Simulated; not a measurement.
# What each rung costs, and what it gives

Saddle point of C2H10Si2, singlet (C₂H₁₀Si₂ (C[SiH](C)[SiH3]) → CH₆Si₂ ([CH2][SiH][SiH3]) + CH₄; bonds formed: C2–H4; bonds broken: Si1–C2, C3–H4), PBE0-D4/def2-TZVP structure:

Si1  (-0.481, 0.591, -0.280)
C2  (1.543, 0.406, 0.551)
C3  (-0.080, 0.385, -1.974)
H4  (1.106, 0.356, -0.722)
H5  (-0.718, 1.951, 0.281)
Si6  (-1.452, -1.124, 0.991)
H7  (1.105, 0.823, 1.466)
H8  (1.879, -0.613, 0.746)
H9  (2.390, 1.049, 0.294)
H10  (-0.262, -0.564, -2.467)
H11  (-0.020, 1.246, -2.631)
H12  (-1.125, -1.008, 2.438)
H13  (-2.928, -1.063, 0.819)
H14  (-0.957, -2.433, 0.489)
(Å)

Barriers are electronic and count from the start structure reached by relaxing down the imaginary mode.

Basis: as named in each row; cores frozen in the correlated methods. B3LYP uses VWN-RPA correlation. Extrapolation: Hartree–Fock as exp(−7.88 √X), correlation as X^−2.97.

Times are rough, for one single point on 8 threads of a shared host (Arm Neoverse V2).

The estimate by CCSD(T) at an estimated basis limit (MP2 extrapolated from triple and quadruple zeta, plus CCSD(T) − MP2 in triple zeta) is 4.169 eV.

```csv
method,basis,time (s),barrier (eV),method less estimate
HF,STO-3G,under 1,8.281,4.111
PBE-D4,STO-3G,under 1,6.305,2.136
SPW92,def2-SVP,under 1,3.758,-0.411
B3LYP-D4,6-31G,under 1,4.707,0.538
PBE-D4,def2-SVP,under 1,3.910,-0.259
PBE0-D4,def2-SVP,under 1,4.186,0.017
SPW92,def2-TZVPP,under 1,3.630,-0.539
PBE-D4,def2-TZVPP,1,3.784,-0.385
BLYP-D4,def2-TZVPP,1,3.893,-0.276
B3LYP-D4,def2-TZVPP,2,4.100,-0.069
BHLYP-D4,def2-TZVPP,2,4.397,0.228
PBE0-D4,def2-TZVPP,2,4.045,-0.125
CAM-B3LYP-D4,def2-TZVPP,2,4.233,0.063
wB97M-V,def2-SVP,2,4.303,0.134
CCSD(T),def2-SVP,2,4.493,0.324
r2SCAN-D4,def2-TZVPP,2,3.977,-0.192
r2SCAN0-D4,def2-TZVPP,3,4.151,-0.019
B2PLYP,def2-TZVPP,3,4.169,-0.001
PBE-QIDH,def2-TZVPP,3,4.219,0.050
RPA on PBE,def2-TZVPP,3,4.182,0.013
wB97X-V,def2-TZVPP,4,4.269,0.100
wB97M-V,def2-TZVPP,5,4.171,0.001
B97M-V,def2-TZVPP,6,4.077,-0.092
MP2,def2-QZVPP,14,4.129,-0.040
CCSD(T),def2-TZVPP,80,4.219,0.049
```

All methods are single points on the PBE0-D4 structures.

The T1 diagnostic stays at or below 0.013. The restricted Hartree–Fock reference is unstable towards an unrestricted one at one or more of these structures.

Labels in which every atom is bracketed show which atoms are joined, not bond orders.
